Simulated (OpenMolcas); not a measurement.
## Rn2+: effect of the active space

```json
{
  "Program": "OpenMolcas 26.06",
  "Method": "CASSCF",
  "Basis": "ANO-RCC-MB",
  "Scalar Hamiltonian": "DKH2, point nucleus",
  "Spin-orbit coupling": "RASSI with atomic mean-field integrals over the reference wave functions, term energies averaged over their components"
}
```

A. 4 electrons in 3 orbitals (6p); 2S+1 = 3 even, 3 roots; 2S+1 = 1 even, 6 roots; cost of the order of 2.1 core-seconds
B. 6 electrons in 4 orbitals (6s 6p); 2S+1 = 3 even, 3 roots; 2S+1 = 1 even, 6 roots; 2S+1 = 3 odd, 3 roots; 2S+1 = 1 odd, 3 roots; cost roughly 8 core-seconds

Energies in cm⁻¹ above 6s² 6p⁴ ³P₂.

```csv
Level,A,B
6s² 6p⁴ ³P₂,0.0,0.0
6s² 6p⁴ ³P₀ [57 %],11277,9918
6s² 6p⁴ ³P₁,21874,21870
6s² 6p⁴ ¹D₂,29748,29740
6s² 6p⁴ ¹S₀ [57 %],58676,56387
```

Between A and B the level of the table that moves most is 6s² 6p⁴ ¹S₀ [57 %], by 2300 cm-1 (lowest in B, highest in A).

Spin-orbit splittings of 6p shells tend to come out small when the coupling is added on scalar orbitals. With the s shell closed, the reference lacks s² → p² mixing (holds for A). Levels of configurations outside the active space are missing. Levels that lie high or do not pair safely by name in every column are left out.

A share in square brackets marks a mixed level and gives the weight of the term that names it, the lowest over the columns.
